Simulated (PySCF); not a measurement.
One of the candidates below gave these computed data.

All candidates are C7H9N.

* Dipole: 1.29 D [PBE0/def2-SVPD]
* Rotational structure: rotational constants A, B, C: 3.886, 1.776, 1.736 GHz [GFN2-xTB]
* NMR, other nuclei: isotropic shieldings of nuclei other than C and H, by class: -142 (1 N) ppm [GIAO PBE0/pcSseg-1]
* UV, first state: lowest singlet excitation: 4.79 eV (259 nm, f = 0.009) [TDDFT PBE0/def2-SVPD]
* 13C NMR: chemical shifts (computed TMS as zero) by class: 152.4 (1 C), 142.1 (1 C), 134.4 (1 C), 52.5 (1 C), 41.1 (1 C), 37.6 (1 C), 31.5 (1 C) ppm [GIAO PBE0/pcSseg-1]
* Polarisability: 85.1 au [PBE0/def2-SVPD]
* Triplet: lowest triplet excitation (Tamm–Dancoff): 3.96 eV [TDA PBE0/def2-SVPD]
* 1H NMR: chemical shifts (computed TMS as zero) by class: 7.96 (1 H), 7.19 (1 H), 5.90 (1 H), 5.82 (1 H), 2.71 (1 H), 2.62 (1 H), 2.61 (1 H), 2.55 (1 H), 2.12 (1 H) ppm [GIAO PBE0/pcSseg-1]

Gas-phase values; electronic properties from PySCF, density fitting. Levels stand in brackets. One conformer (not necessarily the lowest) at the GFN2-xTB geometry, without solvent, vibrations or thermal averaging. NMR classes are plain means over equivalent atoms (diastereotopic ones count apart unless rotation or inversion swaps them), as if these changed places fast.

Question: Which candidate is it?
A. `C=NCC1=CCC=C1`
B. `CC=C1CC(C#N)C1`
C. `CN[C@]12C=C[C@H]1C=C2`
D. `C=C=C=C(C=C)CN`
E. `C=N[C@@H]1[C@@H]2C=CC[C@@H]21`

Answer: E. It is `C=N[C@@H]1[C@@H]2C=CC[C@@H]21`. Numbering: `[CH2:1]=[N:2][C@@H:3]1[C@@H:4]2[CH:5]=[CH:6][CH2:7][C@H:8]12`. Its formula, C7H9N, gives 4 degrees of unsaturation: 2 rings and 2 π bonds in the structure found. 7 carbons fall into 7 classes; from least to most shielded: imine carbon [C1] (152.4 ppm), alkene CH carbon [C6] (142.1 ppm), alkene CH carbon [C5] (134.4 ppm), ring sp3 carbon bound to nitrogen [C3] (52.5 ppm), sp3 carbon at a ring junction [C4] (41.1 ppm), allylic carbon [C7] (37.6 ppm), sp3 carbon at a ring junction [C8] (31.5 ppm). Hydrogen classes from least to most shielded: 1 H on an imine carbon, C1 (7.96 ppm), 1 H on an imine carbon, C1 (7.19 ppm), 1 H on an alkene CH carbon, C6 (5.90 ppm), 1 H on an alkene CH carbon, C5 (5.82 ppm), 1 H on an allylic carbon, C7 (2.71 ppm), 1 H on an sp3 carbon bound to nitrogen, C3 (2.62 ppm), 1 H on an allylic carbon, C7 (2.61 ppm), 1 H on an sp3 carbon at a ring junction, C4 (2.55 ppm), 1 H on an sp3 carbon at a ring junction, C8 (2.12 ppm). The other shieldings belong to: -142 ppm, imine nitrogen [N2]. By its constants the optimised geometry is a nearly prolate symmetric top.

The others, at the same levels:
- `CN[C@]12C=C[C@H]1C=C2` fails: it has 5 carbon classes against 7; its computed 13C shifts are 157.0 (2 C), 156.1 (2 C), 80.6 (1 C), 55.5 (1 C), 35.4 (1 C) ppm, 1H shifts are 7.08 (2 H), 6.96 (2 H), 3.99 (1 H), 2.53 (3 H), 0.79 (1 H) ppm and rotational constant A is 3.660 GHz (against 3.886 GHz).
- `CC=C1CC(C#N)C1` fails: its computed 13C shifts are 138.4 (1 C), 129.9 (1 C), 127.8 (1 C), 37.7 (1 C), 35.8 (1 C), 16.8 (1 C), 15.5 (1 C) ppm, 1H shifts are 5.69 (1 H), 3.16 (1 H), 3.14 (1 H), 3.12 (1 H), 3.10 (1 H), 2.81 (1 H), 1.72 (3 H) ppm and rotational constant A is 5.864 GHz (against 3.886 GHz).
- `C=NCC1=CCC=C1` fails: its computed 13C shifts are 154.2 (1 C), 154.2 (1 C), 142.7 (1 C), 141.9 (1 C), 134.7 (1 C), 68.2 (1 C), 45.0 (1 C) ppm, 1H shifts are 7.74 (1 H), 7.25 (1 H), 7.19 (1 H), 6.70 (1 H), 6.32 (1 H), 4.65 (2 H), 3.05 (2 H) ppm and rotational constant A is 5.379 GHz (against 3.886 GHz).
- `C=C=C=C(C=C)CN` fails: its computed 13C shifts are 178.2 (1 C), 177.7 (1 C), 142.3 (1 C), 132.8 (1 C), 129.9 (1 C), 98.4 (1 C), 52.2 (1 C) ppm, 1H shifts are 6.85 (1 H), 6.64 (1 H), 5.96 (1 H), 5.40 (2 H), 4.06 (2 H), 0.67 (2 H) ppm and rotational constant A is 3.644 GHz (against 3.886 GHz).

Each candidate is one conformer, not necessarily the lowest. Dipoles, sizes and rotational constants follow the conformer. The torsions of the flexible species, by atom-mapped SMILES:
- `[CH3:1][NH:2][C@:3]12[CH:4]=[CH:5][C@H:6]1[CH:7]=[CH:8]2`: C1–N2–C3–C4 42°
- `[CH2:1]=[N:2][CH2:3][C:4]1=[CH:5][CH2:6][CH:7]=[CH:8]1`: C1–N2–C3–C4 -118°, N2–C3–C4–C5 121°
- `[CH2:1]=[C:2]=[C:3]=[C:4]([CH:5]=[CH2:6])[CH2:7][NH2:8]`: C3–C4–C5–C6 -173°, C3–C4–C7–N8 114°, H–N8–C7–C4 -58°, H–N8–C7–C4 -176°

The conformers of `C=N[C@@H]1[C@@H]2C=CC[C@@H]21` aren't listed.

Wall-clock times with 17 atoms in the input: TDDFT PBE0/def2-SVPD, 28 s on one thread of AMD EPYC 9R14; PBE0/pcSseg-1 NMR shielding (5 runs), 21 to 46 s each on one thread (processor not recorded). The times give a sense of scale, and aren't a controlled comparison. Some hosts were shared with other jobs.
